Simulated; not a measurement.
**Molecular dynamics, step by step**

C2H9AlF2O, singlet, PBE0-D4/def2-SVP. Settings (timestep in fs, temperature in K; T counts 39 degrees of freedom):

```yaml
hamiltonian: {xc: pbe0, dispersion: d4}
md: {n_steps: 30, timestep: 0.25, temperature: 1000, ensemble: nvt_nose_hoover, seed: 559, initial_velocities: maxwell_boltzmann}
```

Start, the saddle point found with PBE0-D4 in triple zeta (not stationary at another level):

```tsv
atom	x (Å)	y (Å)	z (Å)
Al1	-0.3414	0.3736	-0.1892
C2	1.5397	-0.3223	0.1828
C3	-1.2203	-0.5885	-1.6336
O4	-0.2690	2.0744	-0.0542
H5	-0.6171	-0.1642	2.0990
F6	-1.3331	-0.1515	1.3665
H7	1.0076	-0.1225	1.6528
F8	0.5876	-0.1490	2.6095
H9	2.3722	-0.0722	0.8542
H10	1.8513	0.2043	-0.7322
H11	1.6001	-1.3933	-0.0213
H12	-0.7173	-0.4204	-2.5909
H13	-2.2591	-0.2675	-1.7585
H14	-1.2356	-1.6688	-1.4607
H15	-0.9656	2.6679	-0.3240
```

| step | time (fs) | potential energy less the start (meV) | kinetic energy (meV) | T (K) |
| --- | --- | --- | --- | --- |
| 0 | 0.00 | 0.0 | 1680.4 | 1000 |
| 2 | 0.50 | 34.8 | 1645.8 | 979 |
| 4 | 1.00 | 127.1 | 1554.0 | 925 |
| 6 | 1.50 | 248.2 | 1433.5 | 853 |
| 8 | 2.00 | 363.8 | 1318.3 | 785 |
| 10 | 2.50 | 448.5 | 1233.7 | 734 |
| 12 | 3.00 | 494.8 | 1187.3 | 707 |
| 14 | 3.50 | 512.3 | 1169.6 | 696 |
| 16 | 4.00 | 519.3 | 1162.4 | 692 |
| 18 | 4.50 | 532.8 | 1148.8 | 684 |
| 20 | 5.00 | 563.2 | 1118.5 | 666 |
| 22 | 5.50 | 613.1 | 1068.8 | 636 |
| 24 | 6.00 | 679.0 | 1003.1 | 597 |
| 26 | 6.50 | 752.9 | 929.6 | 553 |
| 28 | 7.00 | 822.8 | 860.1 | 512 |
| 30 | 7.50 | 874.2 | 809.0 | 481 |

Step 6, positions (Å) and forces (eV/Å):

```tsv
atom	x	y	z	Fx	Fy	Fz
Al1	-0.341	0.371	-0.191	-0.069	0.249	0.041
C2	1.524	-0.347	0.184	1.247	3.202	0.831
C3	-1.214	-0.594	-1.640	0.171	-0.885	1.175
O4	-0.283	2.096	-0.054	-0.342	0.006	-0.203
H5	-0.589	-0.131	2.074	0.368	-0.137	0.620
F6	-1.310	-0.149	1.375	-0.639	0.046	-0.588
H7	1.030	-0.128	1.668	-0.093	0.018	0.098
F8	0.581	-0.152	2.607	0.270	0.100	0.009
H9	2.390	-0.088	0.915	-1.148	-0.253	-0.922
H10	1.878	0.229	-0.730	-0.210	-0.646	0.612
H11	1.585	-1.374	0.031	0.165	-2.342	-0.645
H12	-0.769	-0.337	-2.575	0.980	-0.125	-1.147
H13	-2.224	-0.297	-1.819	-1.391	0.463	0.206
H14	-1.268	-1.702	-1.485	0.335	0.587	-0.261
H15	-0.996	2.670	-0.367	0.358	-0.282	0.175
```

Last step (30):

```
15
angstrom
Al -0.3398 0.3661 -0.1987
C 1.4852 -0.4009 0.2040
C -1.1955 -0.6198 -1.6602
O -0.3415 2.1764 -0.0567
H -0.4455 -0.0422 2.1067
F -1.2258 -0.1384 1.4006
H 1.0995 -0.1464 1.7246
F 0.5620 -0.1623 2.6031
H 2.2199 -0.1990 0.9491
H 1.9392 0.1526 -0.5985
H 1.5454 -1.5758 0.1065
H -0.7851 -0.1213 -2.6287
H -2.2828 -0.3392 -1.9460
H -1.2786 -1.6978 -1.6558
H -1.0529 2.6263 -0.5025
```

The run took 64 s on 4 CPU threads of an AMD EPYC 7R13 (shared host), with 0.67 GiB of host memory at its peak.
